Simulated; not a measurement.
**Al19N19H44 rod of 8 cages (charge 0, multiplicity 1)**

Method: the program with PBE-D3(BJ)/def2-SVP.

```
Item                                           Result
--------------------------------------  -------------
HOMO                                         -4.47 eV
dipole moment                               8.565 e·Å
LUMO                                         -2.70 eV
HOMO–LUMO gap                                 1.77 eV
vertical ionisation energy (Delta-SCF)        6.33 eV
total energy                            -5668.8230 Ha
```

Bond lengths (Å): Al1–N2 1.984, Al1–N3 1.975, Al1–N4 2.117, Al1–Al6 2.734, Al1–H39 1.617, N2–Al5 2.013, N2–Al7 1.846, N2–H40 1.033, N3–Al6 1.962, N3–Al8 1.868, N3–Al9 1.883, N4–Al10 1.843, N4–Al11 1.951, N4–H41 1.032, Al5–N12 1.906, Al5–N19 1.938, Al5–H42 1.595, Al6–N12 1.897, Al6–H43 1.593, Al6–H44 1.698, Al7–N13 1.859, Al7–N14 2.003, Al7–N20 1.908, Al8–N13 1.933, Al8–N15 2.020, Al8–H45 1.599, Al9–Al11 2.668, Al9–N16 1.945, Al9–H46 1.588, Al9–H47 1.746, Al10–N14 1.944, Al10–N15 1.854, Al10–N21 1.995, Al11–N16 1.912, Al11–N22 2.089, Al11–Al30 2.888, Al11–H48 1.673, N12–Al17 1.884, N12–Al23 1.986, N13–Al17 2.033, N13–H49 1.033, N14–H50 1.032, N14–H51 1.032, N15–Al18 1.962, N15–H52 1.034, N16–Al18 1.879, N16–Al25 1.890, Al17–N27 1.919, Al17–H53 1.599, Al18–N28 2.016, Al18–H54 1.595, N19–Al24 1.886, N19–Al29 2.015, N19–H55 1.035, N20–Al24 2.065, N20–H56 1.031, N20–H57 1.031, N21–Al26 1.957, N21–H58 1.032, N21–H59 1.032, N22–Al26 1.838, N22–Al30 1.930, N22–H60 1.032, Al23–N31 1.961, Al23–H61 1.616, Al23–H62 1.615, Al24–N27 1.895, Al24–H63 1.600, Al25–N32 1.974, Al25–Al34 2.738, Al25–H64 1.692, Al25–H65 1.589, Al26–N28 1.863, Al26–N35 1.956, N27–Al33 2.017, N27–H66 1.034, N28–Al34 1.974, N28–H67 1.034, Al29–N31 1.939, Al29–H68 1.612, Al29–H69 1.618, Al30–N32 1.913, Al30–N36 2.112, Al30–H70 1.603, N31–Al33 1.937, N31–H71 1.037, N32–Al34 1.952, N32–H72 1.035, Al33–H73 1.611, Al33–H74 1.620, Al34–N38 2.112, Al34–H75 1.607, N35–Al37 1.979, N35–H76 1.033, N35–H77 1.033, N36–Al37 1.905, N36–H78 1.033, N36–H79 1.034, Al37–N38 1.902, Al37–H80 1.600, N38–H81 1.033, N38–H82 1.034. Bond angles (°): N2–Al1–N3 103.7, N2–Al1–N4 103.3, N2–Al1–Al6 89.6, N2–Al1–H39 107.3, N3–Al1–N4 94.0, N3–Al1–Al6 45.8, N3–Al1–H39 147.0, N4–Al1–Al6 139.9, N4–Al1–H39 89.5, Al6–Al1–H39 123.1, Al1–N2–Al5 105.6, Al1–N2–Al7 117.4, Al1–N2–H40 104.8, Al5–N2–Al7 108.6, Al5–N2–H40 104.3, Al7–N2–H40 115.0, Al1–N3–Al6 88.0, Al1–N3–Al8 124.2, Al1–N3–Al9 102.4, Al6–N3–Al8 116.8, Al6–N3–Al9 111.2, Al8–N3–Al9 111.6, Al1–N4–Al10 113.8, Al1–N4–Al11 104.2, Al1–N4–H41 99.5, Al10–N4–Al11 112.7, Al10–N4–H41 115.3, Al11–N4–H41 110.0, N2–Al5–N12 101.3, N2–Al5–N19 108.5, N2–Al5–H42 105.8, N12–Al5–N19 105.5, N12–Al5–H42 126.1, N19–Al5–H42 108.6, Al1–Al6–N3 46.2, Al1–Al6–N12 99.4, Al1–Al6–H43 138.0, Al1–Al6–H44 43.1, N3–Al6–N12 110.7, N3–Al6–H43 115.6, N3–Al6–H44 87.0, N12–Al6–H43 121.9, N12–Al6–H44 99.6, H43–Al6–H44 115.6, N2–Al7–N13 112.7, N2–Al7–N14 105.5, N2–Al7–N20 114.2, N13–Al7–N14 107.5, N13–Al7–N20 109.7, N14–Al7–N20 106.7, N3–Al8–N13 105.3, N3–Al8–N15 106.6, N3–Al8–H45 119.5, N13–Al8–N15 104.6, N13–Al8–H45 115.7, N15–Al8–H45 103.9, N3–Al9–Al11 97.3, N3–Al9–N16 109.9, N3–Al9–H46 125.1, N3–Al9–H47 95.9, Al11–Al9–N16 45.7, Al11–Al9–H46 136.4, Al11–Al9–H47 43.6, N16–Al9–H46 115.9, N16–Al9–H47 87.4, H46–Al9–H47 114.3, N4–Al10–N14 111.3, N4–Al10–N15 113.2, N4–Al10–N21 112.2, N14–Al10–N15 110.6, N14–Al10–N21 105.1, N15–Al10–N21 103.9, N4–Al11–Al9 92.5, N4–Al11–N16 109.1, N4–Al11–N22 94.2, N4–Al11–Al30 134.3, N4–Al11–H48 145.5, Al9–Al11–N16 46.7, Al9–Al11–N22 152.9, Al9–Al11–Al30 131.9, Al9–Al11–H48 106.1, N16–Al11–N22 106.4, N16–Al11–Al30 97.8, N16–Al11–H48 104.8, N22–Al11–Al30 41.9, N22–Al11–H48 82.4, Al30–Al11–H48 43.9, Al5–N12–Al6 102.1, Al5–N12–Al17 118.4, Al5–N12–Al23 109.0, Al6–N12–Al17 114.2, Al6–N12–Al23 108.2, Al17–N12–Al23 104.7, Al7–N13–Al8 115.4, Al7–N13–Al17 108.5, Al7–N13–H49 114.4, Al8–N13–Al17 105.4, Al8–N13–H49 109.2, Al17–N13–H49 102.7, Al7–N14–Al10 107.7, Al7–N14–H50 108.1, Al7–N14–H51 110.2, Al10–N14–H50 112.4, Al10–N14–H51 113.2, H50–N14–H51 105.2, Al8–N15–Al10 108.1, Al8–N15–Al18 105.9, Al8–N15–H52 103.9, Al10–N15–Al18 115.9, Al10–N15–H52 114.9, Al18–N15–H52 107.2, Al9–N16–Al11 87.5, Al9–N16–Al18 121.8, Al9–N16–Al25 113.5, Al11–N16–Al18 121.2, Al11–N16–Al25 108.5, Al18–N16–Al25 103.8, N12–Al17–N13 104.9, N12–Al17–N27 107.8, N12–Al17–H53 120.5, N13–Al17–N27 104.8, N13–Al17–H53 101.6, N27–Al17–H53 115.3, N15–Al18–N16 101.4, N15–Al18–N28 109.5, N15–Al18–H54 107.9, N16–Al18–N28 102.2, N16–Al18–H54 128.9, N28–Al18–H54 106.0, Al5–N19–Al24 120.5, Al5–N19–Al29 106.7, Al5–N19–H55 107.8, Al24–N19–Al29 108.7, Al24–N19–H55 110.7, Al29–N19–H55 100.4, Al7–N20–Al24 111.1, Al7–N20–H56 115.5, Al7–N20–H57 115.5, Al24–N20–H56 103.8, Al24–N20–H57 105.2, H56–N20–H57 104.6, Al10–N21–Al26 106.5, Al10–N21–H58 111.6, Al10–N21–H59 109.7, Al26–N21–H58 110.9, Al26–N21–H59 113.2, H58–N21–H59 105.1, Al11–N22–Al26 114.3, Al11–N22–Al30 91.8, Al11–N22–H60 103.8, Al26–N22–Al30 119.7, Al26–N22–H60 113.2, Al30–N22–H60 111.1, N12–Al23–N31 102.8, N12–Al23–H61 106.6, N12–Al23–H62 107.3, N31–Al23–H61 108.3, N31–Al23–H62 111.3, H61–Al23–H62 119.2, N19–Al24–N20 101.5, N19–Al24–N27 105.2, N19–Al24–H63 122.4, N20–Al24–N27 104.3, N20–Al24–H63 98.5, N27–Al24–H63 121.0, N16–Al25–N32 107.9, N16–Al25–Al34 97.9, N16–Al25–H64 96.4, N16–Al25–H65 125.2, N32–Al25–Al34 45.4, N32–Al25–H64 88.0, N32–Al25–H65 114.5, Al34–Al25–H64 44.0, Al34–Al25–H65 136.6, H64–Al25–H65 117.5, N21–Al26–N22 105.9, N21–Al26–N28 111.7, N21–Al26–N35 106.9, N22–Al26–N28 112.4, N22–Al26–N35 109.3, N28–Al26–N35 110.3, Al17–N27–Al24 118.8, Al17–N27–Al33 109.8, Al17–N27–H66 109.4, Al24–N27–Al33 105.5, Al24–N27–H66 110.9, Al33–N27–H66 100.8, Al18–N28–Al26 111.3, Al18–N28–Al34 106.1, Al18–N28–H67 105.0, Al26–N28–Al34 113.9, Al26–N28–H67 113.9, Al34–N28–H67 105.9, N19–Al29–N31 100.0, N19–Al29–H68 107.8, N19–Al29–H69 104.6, N31–Al29–H68 112.4, N31–Al29–H69 112.8, H68–Al29–H69 117.2, Al11–Al30–N22 46.3, Al11–Al30–N32 89.2, Al11–Al30–N36 142.4, Al11–Al30–H70 113.6, N22–Al30–N32 103.4, N22–Al30–N36 96.2, N22–Al30–H70 130.4, N32–Al30–N36 99.7, N32–Al30–H70 123.3, N36–Al30–H70 91.7, Al23–N31–Al29 115.1, Al23–N31–Al33 113.8, Al23–N31–H71 103.5, Al29–N31–Al33 112.6, Al29–N31–H71 105.1, Al33–N31–H71 105.3, Al25–N32–Al30 115.9, Al25–N32–Al34 88.4, Al25–N32–H72 105.4, Al30–N32–Al34 126.7, Al30–N32–H72 107.7, Al34–N32–H72 110.1, N27–Al33–N31 100.3, N27–Al33–H73 107.7, N27–Al33–H74 103.0, N31–Al33–H73 114.6, N31–Al33–H74 111.4, H73–Al33–H74 117.5, Al25–Al34–N28 90.9, Al25–Al34–N32 46.1, Al25–Al34–N38 143.6, Al25–Al34–H75 115.4, N28–Al34–N32 104.8, N28–Al34–N38 99.1, N28–Al34–H75 121.0, N32–Al34–N38 97.5, N32–Al34–H75 132.0, N38–Al34–H75 89.0, Al26–N35–Al37 111.3, Al26–N35–H76 112.1, Al26–N35–H77 113.2, Al37–N35–H76 108.5, Al37–N35–H77 107.5, H76–N35–H77 103.9, Al30–N36–Al37 122.1, Al30–N36–H78 104.0, Al30–N36–H79 103.0, Al37–N36–H78 113.0, Al37–N36–H79 110.5, H78–N36–H79 102.0, N35–Al37–N36 105.8, N35–Al37–N38 100.9, N35–Al37–H80 108.3, N36–Al37–N38 103.9, N36–Al37–H80 117.4, N38–Al37–H80 118.6, Al34–N38–Al37 124.1, Al34–N38–H81 103.7, Al34–N38–H82 99.9, Al37–N38–H81 113.6, Al37–N38–H82 110.9, H81–N38–H82 101.9.
Charge 0, spin multiplicity 1.
